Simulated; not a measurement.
## Four-centre ligand exchange

Start structure (BSiH7O3, singlet), relaxed at PBE0-D4/def2-TZVP:

```
12
angstrom
B 1.7331 0.1195 -0.1742
H 1.9055 0.8218 -1.1289
O 1.9037 0.5612 1.1032
O 1.4131 -1.1840 -0.3820
H -1.0292 1.2081 -1.3741
O -1.0017 0.9997 -0.4396
Si -1.8870 -0.2991 0.0694
H 2.0933 1.4991 1.1535
H 1.3212 -1.6658 0.4464
H -1.8909 -1.3854 -0.9450
H -1.2651 -0.7689 1.3295
H -3.2961 0.0940 0.3417
```

The step: BH₃O₂ ([OH][BH][OH]) + SiH₄O ([OH][SiH3]) → BSiH₅O₃ ([OH][B]([OH])[O][SiH3]) + H₂; bonds formed: B1–O6, H2–H5; bonds broken: B1–H2, H5–O6. Basis: def2-TZVPP and def2-QZVPP; cores frozen in the correlated methods. Extrapolation: Hartree–Fock as exp(−7.88 √X), correlation as X^−2.97. Energies below are by CCSD(T) at an estimated basis limit (MP2 extrapolated from triple and quadruple zeta, plus CCSD(T) − MP2 in triple zeta).

(1) What are the electronic barrier and the energy of the step, from the start structure to the end structure? (An estimate is asked for; the value comes from the calculation.)

The T1 diagnostic stays at or below 0.013.

Answers

(1) By the calculation: Barrier 1.466 eV; step energy -1.031 eV (downhill); reverse barrier, their difference, 2.497 eV. Barrier and step energy count from the start structure, the reverse barrier from the end structure.

The saddle point: One imaginary mode of 1393i cm⁻¹.
```json
{"pair": "B1–O6", "start (Å)": "2.89", "saddle (Å)": "1.60", "end (Å)": "1.36"}
{"pair": "H2–H5", "start (Å)": "2.97", "saddle (Å)": "1.07", "end (Å)": "0.75"}
{"pair": "B1–H2", "start (Å)": "1.20", "saddle (Å)": "1.40", "end (Å)": "3.10"}
{"pair": "H5–O6", "start (Å)": "0.96", "saddle (Å)": "1.18", "end (Å)": "3.29"}
```

Zero-point energy (harmonic, PBE0-D4): ZPE is 2.236 eV at the start and 2.130 eV at the saddle, so the barrier goes from 1.466 to 1.360 eV.

The step is the kind of ligand exchange by which a precursor binds to a hydroxyl group, or is hydrolysed, in atomic layer deposition of oxides.

Labels in which every atom is bracketed show which atoms are joined, not bond orders.

For scale, one of the runs: CCSD(T)/def2-TZVPP, 264 basis functions, launched by `dft run in.yaml --threads 8 --pin off --events-out ev --progress --plain --max-ram 19148MiB`. The run took 29 s on 8 CPU threads of an Intel Xeon 6975P-C (shared host), with 7.3 GiB of host memory at its peak.
